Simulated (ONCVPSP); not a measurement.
## Po (Z = 84), ONCV: configuration errors across variants

polonium (Po), optimised norm-conserving Vanderbilt (ONCV), made with ONCVPSP 4.0.1 (PBE, scalar-relativistic). Core [Xe] 4f14, reference 5d10 6s1.75 6p4.25. Waves: 6s: rc 1.55 bohr, ncon 4, nbas 7, qcut 3.4 1/bohr, 2 projectors, debl 1.5 Ha; 6p: rc 1.90 bohr, ncon 4, nbas 8, qcut 4.1 1/bohr, 2 projectors, debl 1.5 Ha; 5d: rc 1.90 bohr, ncon 3, nbas 8, qcut 6.7 1/bohr, 3 projectors, debl 3.4 Ha. Local part: polynomial inside 1.10 bohr (lpopt 3, dvloc0 0 Ha). Core correction: Teter function, fcfact 1.5, rcfact 1.35.

All-electron excitation energies from the reference (eV): (1) 5d10 6s2 6p4 -2.833; (2) 5d10 6s2 6p3 6.377; (3) 5d10 6s2 6p2 23.373; (4) 5d10 6s0 6p6 20.399.

2 further variants failed, have other tests or too few solved ones, and are left out.

A true bound ghost makes a file unfit for plane-wave use even where its test errors are small: the radial tests pick states by their node count and pass the ghost by.

Errors AE − PS in meV (a dash: test not solved or not reliable):

| change | (1) | (2) | (3) | (4) | bound ghosts | GHOST(+) flags above zero |
| --- | --- | --- | --- | --- | --- | --- |
| base | +0.2 | -7.7 | -24 | -22 | s, p | s |
| s: qcut 2.7 | +0.2 | -7.8 | -25 | -21 | s, p | s |
| s: qcut 3.3 | +0.2 | -7.7 | -24 | -22 | s, p | s |
| s: qcut 4 | +0.2 | -7.6 | -24 | -22 | s, p | s |

Task: Give the same row for: s: qcut 2.2.

Result: +0.2, -7.9, -25, -21; bound ghosts: s, p; GHOST(+) flags above zero: s.

Timing: 5 timed runs behind this needed 5.5 to 5.6 s of wall time each (median 5.6 s), on one thread (processor not recorded).
